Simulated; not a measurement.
Steps of a relaxation of CH8AlGeN, SMILES `[CH3][AlH][GeH2][NH2]` with RKS PBE0-D4/def2-TZVP.

```sh
$ dft run in.yaml --threads 4 --pin off --events-out ev --progress --plain --max-ram 10444MiB
```

```yaml
crystal:
  periodic: [false, false, false]
  atoms:
    - {symbol: C, position_ang: [-1.657411, 1.246955, -0.703684]}
    - {symbol: Al, position_ang: [-0.848285, 0.520362, 0.943216]}
    - {symbol: Ge, position_ang: [1.470161, -0.393109, 0.762417]}
    - {symbol: N, position_ang: [1.554075, -1.673895, -0.631758]}
    - {symbol: H, position_ang: [-1.575598, 0.522526, -1.544415]}
    - {symbol: H, position_ang: [-1.117034, 2.160337, -1.036547]}
    - {symbol: H, position_ang: [-2.728474, 1.510218, -0.585936]}
    - {symbol: H, position_ang: [-1.724470, 0.398335, 2.289163]}
    - {symbol: H, position_ang: [1.988716, -1.166181, 2.012605]}
    - {symbol: H, position_ang: [2.558784, 0.667085, 0.402127]}
    - {symbol: H, position_ang: [1.119607, -1.321791, -1.495668]}
    - {symbol: H, position_ang: [1.036829, -2.525841, -0.377419]}
basis:
  gaussian: {orbitals: def2-TZVP}
hamiltonian: {xc: pbe0, dispersion: d4}
relax: {f_tol: 0.005, max_steps: 150}
```

Positions (Å) and forces (eV/Å) along the path, 12 of 38 steps:

```xyz
12
step=1 energy=-65760.7459 eV
C    -1.657    1.247   -0.704   -0.115    0.121   -0.300
Al   -0.848    0.520    0.943   -0.217    0.055   -0.051
Ge    1.470   -0.393    0.762    0.220   -0.210   -0.121
N     1.554   -1.674   -0.632   -0.606   -0.056   -0.138
H    -1.576    0.523   -1.544   -0.040    0.341    0.422
H    -1.117    2.160   -1.037   -0.257   -0.417    0.161
H    -2.728    1.510   -0.586    0.526   -0.126   -0.054
H    -1.724    0.398    2.289    0.135    0.032   -0.168
H     1.989   -1.166    2.013   -0.085    0.123   -0.181
H     2.559    0.667    0.402   -0.184   -0.158    0.047
H     1.120   -1.322   -1.496    0.295   -0.216    0.533
H     1.037   -2.526   -0.377    0.328    0.511   -0.148
12
step=11 energy=-65760.7934 eV
C    -1.725    1.201   -0.699   -0.005    0.015   -0.020
Al   -0.832    0.595    0.935   -0.044    0.013    0.003
Ge    1.419   -0.483    0.762    0.025    0.001    0.012
N     1.627   -1.690   -0.650   -0.114   -0.067   -0.038
H    -1.591    0.495   -1.527   -0.004    0.032    0.035
H    -1.281    2.151   -1.028   -0.032   -0.060    0.023
H    -2.797    1.374   -0.562    0.067   -0.011   -0.003
H    -1.541    0.793    2.354    0.025    0.005   -0.040
H     1.822   -1.287    2.020   -0.007    0.008   -0.018
H     2.530    0.574    0.532   -0.013   -0.016    0.008
H     1.420   -1.275   -1.552    0.015   -0.029    0.059
H     1.027   -2.504   -0.551    0.087    0.108   -0.021
12
step=15 energy=-65760.8006 eV
C    -1.726    1.111   -0.704   -0.023    0.013    0.006
Al   -0.782    0.676    0.955   -0.031    0.025    0.015
Ge    1.410   -0.516    0.803    0.012   -0.053   -0.055
N     1.596   -1.618   -0.698   -0.001    0.064    0.009
H    -1.509    0.400   -1.507   -0.004    0.029    0.013
H    -1.398    2.099   -1.055   -0.019   -0.055    0.011
H    -2.812    1.166   -0.573    0.060   -0.003    0.000
H    -1.401    1.106    2.363    0.016   -0.004   -0.038
H     1.716   -1.438    2.006   -0.008    0.016   -0.023
H     2.588    0.485    0.697   -0.012   -0.016    0.010
H     1.438   -1.122   -1.567    0.013   -0.013    0.035
H     0.958   -2.404   -0.685   -0.004   -0.004    0.016
12
step=16 energy=-65760.8022 eV
C    -1.735    1.091   -0.703   -0.019    0.020    0.013
Al   -0.769    0.696    0.953   -0.024    0.042    0.010
Ge    1.407   -0.526    0.809    0.017   -0.060   -0.048
N     1.599   -1.603   -0.709   -0.001    0.059    0.014
H    -1.503    0.382   -1.503   -0.006    0.024    0.009
H    -1.437    2.087   -1.062   -0.018   -0.060    0.015
H    -2.821    1.118   -0.566    0.059   -0.003    0.002
H    -1.353    1.190    2.356    0.012   -0.011   -0.042
H     1.675   -1.477    2.000   -0.009    0.020   -0.028
H     2.605    0.456    0.747   -0.024   -0.022    0.005
H     1.459   -1.088   -1.571    0.010   -0.018    0.034
H     0.952   -2.381   -0.718    0.004    0.009    0.015
12
step=24 energy=-65760.8091 eV
C    -1.802    1.028   -0.688   -0.019    0.020    0.005
Al   -0.679    0.822    0.899   -0.006    0.013   -0.002
Ge    1.386   -0.584    0.830   -0.010    0.000   -0.006
N     1.663   -1.558   -0.737    0.001   -0.008   -0.013
H    -1.534    0.350   -1.502    0.000    0.001    0.002
H    -1.719    2.053   -1.070    0.000   -0.025    0.009
H    -2.860    0.876   -0.448    0.024   -0.001   -0.005
H    -1.082    1.587    2.240   -0.003   -0.001   -0.006
H     1.414   -1.644    1.956    0.010    0.007   -0.010
H     2.662    0.276    0.997   -0.002   -0.014    0.003
H     1.662   -0.980   -1.569   -0.001   -0.004    0.020
H     0.967   -2.280   -0.874    0.007    0.013    0.004
12
step=26 energy=-65760.8091 eV rejected
C    -1.809    1.018   -0.687    0.000    0.027    0.000
Al   -0.661    0.849    0.887   -0.028   -0.039    0.036
Ge    1.382   -0.592    0.838    0.013    0.011   -0.023
N     1.665   -1.550   -0.739   -0.006   -0.012   -0.018
H    -1.532    0.344   -1.500    0.001    0.002   -0.004
H    -1.764    2.044   -1.073   -0.005   -0.024    0.001
H    -2.858    0.833   -0.431    0.028    0.003    0.003
H    -1.049    1.639    2.217    0.004    0.015   -0.011
H     1.387   -1.669    1.948   -0.016    0.013    0.000
H     2.673    0.240    1.031   -0.001   -0.002    0.003
H     1.688   -0.958   -1.560    0.000   -0.008    0.011
H     0.955   -2.254   -0.897    0.011    0.015    0.002
12
step=29 energy=-65760.8097 eV
C    -1.810    1.010   -0.682   -0.012    0.014    0.012
Al   -0.658    0.856    0.890   -0.009   -0.005   -0.008
Ge    1.379   -0.594    0.835    0.005    0.000    0.003
N     1.668   -1.547   -0.743   -0.015    0.001   -0.014
H    -1.527    0.339   -1.496    0.001    0.003   -0.001
H    -1.783    2.036   -1.069   -0.001   -0.020    0.003
H    -2.856    0.809   -0.422    0.019    0.004   -0.004
H    -1.030    1.677    2.206    0.005   -0.002   -0.005
H     1.359   -1.675    1.942   -0.002    0.002   -0.002
H     2.675    0.225    1.048   -0.004   -0.003   -0.002
H     1.709   -0.951   -1.560   -0.001   -0.013    0.015
H     0.950   -2.241   -0.914    0.014    0.018    0.004
12
step=30 energy=-65760.8098 eV
C    -1.811    1.008   -0.682    0.004   -0.001    0.007
Al   -0.656    0.856    0.889   -0.004    0.001   -0.004
Ge    1.379   -0.594    0.836    0.005    0.001    0.002
N     1.667   -1.547   -0.743   -0.008    0.000   -0.006
H    -1.525    0.339   -1.497    0.000    0.001   -0.001
H    -1.788    2.034   -1.068    0.000    0.000   -0.001
H    -2.854    0.803   -0.421    0.000   -0.001    0.001
H    -1.025    1.682    2.203    0.002   -0.002   -0.003
H     1.355   -1.676    1.941    0.000    0.000    0.000
H     2.677    0.221    1.050   -0.005   -0.001   -0.001
H     1.714   -0.949   -1.558    0.001   -0.005    0.005
H     0.945   -2.235   -0.917    0.006    0.008    0.001
12
step=32 energy=-65760.8099 eV
C    -1.814    0.999   -0.679    0.007    0.000   -0.003
Al   -0.645    0.871    0.883   -0.002    0.004    0.005
Ge    1.376   -0.600    0.840    0.003    0.003    0.005
N     1.667   -1.543   -0.744   -0.017   -0.004   -0.016
H    -1.519    0.338   -1.496   -0.002    0.000    0.001
H    -1.822    2.025   -1.063   -0.002    0.001    0.001
H    -2.850    0.766   -0.408   -0.002   -0.001    0.000
H    -0.994    1.725    2.184    0.001   -0.002   -0.004
H     1.326   -1.689    1.937    0.002    0.002   -0.002
H     2.681    0.198    1.072   -0.004   -0.004   -0.001
H     1.744   -0.937   -1.551    0.000   -0.013    0.012
H     0.928   -2.207   -0.939    0.018    0.014    0.000
12
step=34 energy=-65760.8099 eV
C    -1.816    0.996   -0.677   -0.001    0.002   -0.006
Al   -0.642    0.876    0.881    0.002    0.002   -0.001
Ge    1.373   -0.602    0.841    0.002   -0.003    0.001
N     1.666   -1.545   -0.743   -0.007    0.001   -0.003
H    -1.517    0.341   -1.498   -0.002    0.000    0.002
H    -1.838    2.024   -1.059   -0.001   -0.003    0.003
H    -2.848    0.750   -0.404    0.002    0.000   -0.001
H    -0.985    1.740    2.177    0.000   -0.001    0.001
H     1.318   -1.692    1.937   -0.001   -0.001    0.000
H     2.681    0.190    1.076    0.002    0.003   -0.001
H     1.764   -0.937   -1.547    0.001   -0.003    0.005
H     0.918   -2.195   -0.950    0.004    0.001   -0.001
12
step=36 energy=-65760.8099 eV rejected
C    -1.820    0.994   -0.676   -0.008    0.001   -0.006
Al   -0.637    0.881    0.876    0.008    0.005    0.001
Ge    1.372   -0.605    0.843   -0.006   -0.004   -0.011
N     1.665   -1.550   -0.740   -0.007   -0.001   -0.011
H    -1.515    0.349   -1.503   -0.001    0.002    0.002
H    -1.863    2.024   -1.050    0.002   -0.006    0.003
H    -2.846    0.727   -0.398    0.006    0.001   -0.002
H    -0.969    1.757    2.166   -0.004    0.001    0.004
H     1.306   -1.693    1.940    0.002   -0.002    0.003
H     2.684    0.179    1.080    0.002    0.003    0.002
H     1.798   -0.941   -1.539   -0.003   -0.008    0.013
H     0.903   -2.177   -0.965    0.010    0.008    0.001
12
step=38 energy=-65760.8099 eV
C    -1.819    0.995   -0.676   -0.003    0.001   -0.001
Al   -0.638    0.881    0.877    0.001    0.000    0.000
Ge    1.372   -0.605    0.842   -0.001    0.001   -0.002
N     1.665   -1.550   -0.741   -0.003   -0.002    0.001
H    -1.515    0.349   -1.502    0.000    0.001    0.001
H    -1.859    2.024   -1.051    0.001   -0.001    0.001
H    -2.845    0.731   -0.399    0.001    0.000    0.000
H    -0.974    1.753    2.170    0.000    0.000    0.000
H     1.309   -1.692    1.940    0.001   -0.001    0.000
H     2.683    0.182    1.078   -0.001   -0.001   -0.001
H     1.793   -0.943   -1.540    0.000    0.000    0.001
H     0.905   -2.181   -0.963    0.003    0.003    0.001
```

Hardware: 4 threads of an Arm Neoverse V2 on a shared host. Wall time 2.4 min, peak host memory 0.57 GiB.
